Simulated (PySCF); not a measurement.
Screening by computed properties: pick the candidate that meets the target.

All species are isolated and taken at one optimised geometry, non-relativistic unless stated. Electronic properties by PySCF.

The conformers computed, where there is a choice (atom-mapped SMILES and torsion angles):
- `[CH3:1][CH2:2][C@@H:3]1[CH2:4][C@:5]1([SiH3:6])/[CH:7]=[N:8]\[CH3:9]`: C1–C2–C3–C4 -87°, C4–C5–C7–N8 60°
- `[CH3:1][Si@@H:2]([CH2:3][C:4]#[N:5])[C:6]([CH3:7])([CH3:8])[CH3:9]`: C1–Si2–C3–C4 69°, C1–Si2–C6–C7 82°
- `[CH2:1]=[CH:2][CH2:3][C@@H:4]1[CH2:5][C@H:6]1/[CH:7]=[CH:8]/[CH2:9][F:10]`: C1–C2–C3–C4 -10°, C2–C3–C4–C5 153°, C5–C6–C7–C8 -147°, C7–C8–C9–F10 -124°
- `[CH2:1]=[CH:2][C@:3]([F:4])([C:5]#[C:6][CH3:7])[CH:8]([CH3:9])[CH3:10]`: C1–C2–C3–F4 1°, C2–C3–C8–C9 -58°
- `[CH:1]#[C:2][Si@@H:3]1[SiH2:4][O:5][CH:6]=[C:7]1[O:8][CH3:9]`: C6–C7–O8–C9 -1°
- `[CH2:1]=[CH:2][CH2:3][C:4]1=[C:5]([F:6])[C@@H:7]1[CH2:8][CH2:9][CH3:10]`: C1–C2–C3–C4 112°, C2–C3–C4–C5 68°, C5–C7–C8–C9 -146°, C7–C8–C9–C10 -178°
- `[CH3:1][O:2][CH2:3][S:4][SiH2:5][SiH2:6][SiH3:7]`: C1–O2–C3–S4 -178°, O2–C3–S4–Si5 22°, C3–S4–Si5–Si6 -68°, S4–Si5–Si6–Si7 -10°

**Question.** Wanted: HOMO energy below -7.2 eV (PBE0/pcSseg-1) and HOMO–LUMO gap above 8 eV (PBE0/pcSseg-1), at GFN2-xTB geometries. Which candidate meets both?
A. `N(=C/[C@@]1([C@H](CC)C1)[SiH3])/C`
B. `C[Si@@H](CC#N)C(C)(C)C`
C. `C=CC[C@@H]1C[C@H]1/C=C/CF`
D. `CC(C)[C@@](C=C)(F)C#CC`
E. `C#C[Si@@H]1[SiH2]OC=C1OC`

**Answer.** B. Computed values:
```
                          species  HOMO energy  HOMO–LUMO gap
           C[Si@@H](CC#N)C(C)(C)C     -8.02 eV        8.76 eV
           CC(C)[C@@](C=C)(F)C#CC     -7.36 eV        7.50 eV
        C=CC[C@@H]1C[C@H]1/C=C/CF     -7.03 eV        7.09 eV
N(=C/[C@@]1([C@H](CC)C1)[SiH3])/C     -6.72 eV        6.66 eV
         C#C[Si@@H]1[SiH2]OC=C1OC     -6.09 eV        5.64 eV
```

**Question.** Wanted: dipole moment above 3.4 D (PBE0/pcSseg-1) and smallest rotational constant above 0.75 GHz (GFN2-xTB), at GFN2-xTB geometries. Which candidate meets both?
A. `C=CCC1=C(F)[C@@H]1CCC`
B. `C=CC[C@@H]1C[C@H]1/C=C/CF`
C. `C[Si@@H](CC#N)C(C)(C)C`
D. `COCS[SiH2][SiH2][SiH3]`
E. `CC[C@@H]1C[C@]1([SiH3])/C=N\C`

**Answer.** C. Computed values:
```
                      species  dipole moment  smallest rotational constant
        C=CCC1=C(F)[C@@H]1CCC         1.43 D                     0.603 GHz
CC[C@@H]1C[C@]1([SiH3])/C=N\C         1.98 D                     0.722 GHz
    C=CC[C@@H]1C[C@H]1/C=C/CF         2.51 D                     0.465 GHz
       COCS[SiH2][SiH2][SiH3]         3.10 D                     0.780 GHz
       C[Si@@H](CC#N)C(C)(C)C         3.65 D                     0.888 GHz
```

Time and hardware: 7 timed runs behind this (PBE0/pcSseg-1 NMR shielding; inputs of 17 to 24 atoms) took 70 s to 1.8 min of wall time each (median 99 s), on one thread of Arm Neoverse N1 or Arm Neoverse V1. The hosts were shared with other jobs.
